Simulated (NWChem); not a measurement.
System: C₂H₄BF₂N; SMILES of its parts CC#N.FBF

NWChem input:

```
start job
memory heap 200 mb stack 900 mb global 1100 mb
geometry units angstroms noautoz
  B      0.470900    -1.400377     0.342608
  H      1.341654    -1.637053    -0.480420
  F      0.883393    -1.204275     1.623837
  F     -0.686545    -2.103975     0.222018
  C     -0.541730     2.585747    -1.025121
  C     -0.242698     1.256586    -0.538092
  N     -0.005327     0.201963    -0.148083
  H     -1.594603     2.639281    -1.336936
  H      0.102562     2.822280    -1.883974
  H     -0.364633     3.320789    -0.226902
end
basis spherical
  * library 6-31+g*
end
dft
  xc xpbe96 cpbe96
  iterations 150
end
tddft
  cis
  nroots 6
  notriplet
end
task tddft energy
```

Excerpt of the output:

```
             Northwest Computational Chemistry Package (NWChem) 7.3.0
             --------------------------------------------------------

 C1  symmetry detected

                             Geometry "geometry" -> ""
                             -------------------------

 Output coordinates in angstroms (scale by  1.889725989 to convert to a.u.)

  No.       Tag          Charge          X              Y              Z
 ---- ---------------- ---------- -------------- -------------- --------------
    1 B                    5.0000     0.00056743     1.34047138     0.41657722
    2 H                    1.0000    -0.00047358     1.35305751     1.63782398
    3 F                    9.0000     1.14907778     1.73847305    -0.19389216
    4 F                    9.0000    -1.13979216     1.75665091    -0.19632214
    5 C                    6.0000     0.00158379    -2.96139380    -0.11185599
    6 C                    6.0000    -0.00618043    -1.52024376     0.01586491
    7 N                    7.0000    -0.01006561    -0.37531264     0.11485643
    8 H                    1.0000    -0.89254527    -3.29083431    -0.66016083
    9 H                    1.0000     0.00573886    -3.42445019     0.88526488
   10 H                    1.0000     0.89891142    -3.27923176    -0.66193400

 Effective nuclear repulsion energy (a.u.)     205.0337278951

  pbe96 is a nonlocal functional; adding pw91lda local functional.

                                 NWChem DFT Module
                                 -----------------

 Summary of "ao basis" -> "ao basis" (spherical)
 ------------------------------------------------------------------------------
       Tag                 Description            Shells   Functions and Types
 ---------------- ------------------------------  ------  ---------------------
 B                          6-31+g*                  8       18   4s3p1d
 H                          6-31+g*                  2        2   2s
 F                          6-31+g*                  8       18   4s3p1d
 C                          6-31+g*                  8       18   4s3p1d
 N                          6-31+g*                  8       18   4s3p1d

            General Information
            -------------------
          SCF calculation type: DFT
          Wavefunction type:  closed shell.
          No. of atoms     :    10
          No. of electrons :    46
           Alpha electrons :    23
            Beta electrons :    23
          Charge           :     0
          Spin multiplicity:     1
          Use of symmetry is: off; symmetry adaption is: off
          Maximum number of iterations: 150
          AO basis - number of functions:   116
                     number of shells:    56
          Convergence on energy requested:  1.00D-06
          Convergence on density requested:  1.00D-05
          Convergence on gradient requested:  5.00D-04

              XC Information
              --------------
          PerdewBurkeErnzerhof Exchange Functional  1.000
            Perdew 1991 LDA Correlation Functional  1.000 local
           PerdewBurkeErnz. Correlation Functional  1.000 non-local

             Grid Information
             ----------------
          Grid used for XC integration:  medium
          Radial quadrature: Mura-Knowles
          Angular quadrature: Lebedev.
          Tag              B.-S. Rad. Rad. Pts. Rad. Cut. Ang. Pts.
          ---              ---------- --------- --------- ---------
          B                   0.85       49          15.0       434
          H                   0.35       45          14.0       434
          F                   0.50       49          14.0       434
          C                   0.70       49          15.0       434
          N                   0.65       49          11.0       434
          Grid pruning is: on
          Number of quadrature shells:   474
          Spatial weights used:  Erf1

      Superposition of Atomic Density Guess
      -------------------------------------

[...]

                                NWChem TDDFT Module
                                -------------------

            General Information
            -------------------
           No. of orbitals :     232
            Alpha orbitals :     116
             Beta orbitals :     116
        Alpha frozen cores :       0
         Beta frozen cores :       0
     Alpha frozen virtuals :       0
      Beta frozen virtuals :       0
         Spin multiplicity :       1
    Number of AO functions :     116
        Use of symmetry is : off
      Symmetry adaption is : off
         Schwarz screening :  0.10D-07

              XC Information
              --------------
   PerdewBurkeErnzerhof Exchange Functional   1.00
     Perdew 1991 LDA Correlation Functional   1.00 local
    PerdewBurkeErnz. Correlation Functional   1.00 non-local

             TDDFT Information
             -----------------
          Calculation type : Tamm-Dancoff TDDFT
         Wavefunction type : Restricted singlets
          No. of electrons :      46
           Alpha electrons :      23
            Beta electrons :      23
              No. of roots :       6
          Max subspacesize :    5200
            Max iterations :     100
               Target root :       1
           Target symmetry : none
      Symmetry restriction : off
                 Algorithm : Optimal
        Davidson threshold :  0.10D-03

    6 smallest eigenvalue differences (eV)
--------------------------------------------------------
  No. Spin  Occ  Vir  Irrep   E(Occ)    E(Vir)   E(Diff)
--------------------------------------------------------
    1    1   23   24 a        -0.250    -0.067     4.992
    2    1   23   25 a        -0.250    -0.066     4.997
    3    1   23   26 a        -0.250    -0.042     5.650
    4    1   22   24 a        -0.297    -0.067     6.283
    5    1   22   25 a        -0.297    -0.066     6.288
    6    1   21   24 a        -0.311    -0.067     6.663
--------------------------------------------------------

  Entering Davidson iterations
  Restricted singlet excited states

  Iter   NTrls   NConv    DeltaV     DeltaE      Time
  ----  ------  ------  ---------  ---------  ---------
    1      6       0     0.66E-01   0.10+100       10.4
    2     12       0     0.17E-01   0.42E-02        7.6
    3     18       0     0.41E-02   0.29E-03        7.4
    4     24       2     0.17E-02   0.29E-04        9.0
    5     28       5     0.27E-03   0.43E-05        8.0
    6     29       6     0.57E-04   0.80E-07        6.0
  ----  ------  ------  ---------  ---------  ---------
  Convergence criterion met

  Ground state a        -357.616251625552 a.u.

  ----------------------------------------------------------------------------
  Root   1 singlet a              0.185997728 a.u.                5.0613 eV
  ----------------------------------------------------------------------------
     Transition Moments    X -0.01310   Y  0.00868   Z  0.00249
     Dipole Oscillator Strength                    0.0000313855
     Electric Quadrupole                           0.0000000044
     Magnetic Dipole                               0.0000000997
     Total Oscillator Strength                     0.0000314896

     Occ.   23  a   ---  Virt.   24  a       -0.37817
     Occ.   23  a   ---  Virt.   25  a       -0.92451
  ----------------------------------------------------------------------------
  Root   2 singlet a              0.191479361 a.u.                5.2104 eV
  ----------------------------------------------------------------------------
     Transition Moments    X -0.00103   Y -0.52307   Z -0.27202
     Dipole Oscillator Strength                    0.0443724190
     Electric Quadrupole                           0.0000000566
     Magnetic Dipole                               0.0000000625
     Total Oscillator Strength                     0.0443725382

     Occ.   19  a   ---  Virt.   24  a        0.05156
     Occ.   23  a   ---  Virt.   24  a        0.91306
     Occ.   23  a   ---  Virt.   25  a       -0.37370
     Occ.   23  a   ---  Virt.   26  a        0.11383
  ----------------------------------------------------------------------------
  Root   3 singlet a              0.208554756 a.u.                5.6751 eV
  ----------------------------------------------------------------------------
     Transition Moments    X  0.00018   Y -0.28335   Z -0.06894
     Dipole Oscillator Strength                    0.0118234418
     Electric Quadrupole                           0.0000000152
     Magnetic Dipole                               0.0000000080
     Total Oscillator Strength                     0.0118234650

     Occ.   23  a   ---  Virt.   24  a        0.10016
     Occ.   23  a   ---  Virt.   26  a       -0.99218
  ----------------------------------------------------------------------------
  Root   4 singlet a              0.231530983 a.u.                6.3003 eV
  ----------------------------------------------------------------------------
     Transition Moments    X -0.09916   Y -0.00871   Z  0.00132
     Dipole Oscillator Strength                    0.0015296744
     Electric Quadrupole                           0.0000000036
     Magnetic Dipole                               0.0000000000
     Total Oscillator Strength                     0.0015296780

     Occ.   22  a   ---  Virt.   24  a        0.93871
     Occ.   22  a   ---  Virt.   25  a       -0.34227
  ----------------------------------------------------------------------------
  Root   5 singlet a              0.233101124 a.u.                6.3430 eV
  ----------------------------------------------------------------------------
     Transition Moments    X  0.00358   Y -0.22705   Z  0.02789
     Dipole Oscillator Strength                    0.0081340621
     Electric Quadrupole                           0.0000000039
     Magnetic Dipole                               0.0000000022
     Total Oscillator Strength                     0.0081340683

[...]
```

Level: PBE/6-31+G* (spherical d), TDA. The geometry was optimised at PBE0/def2-SVP.
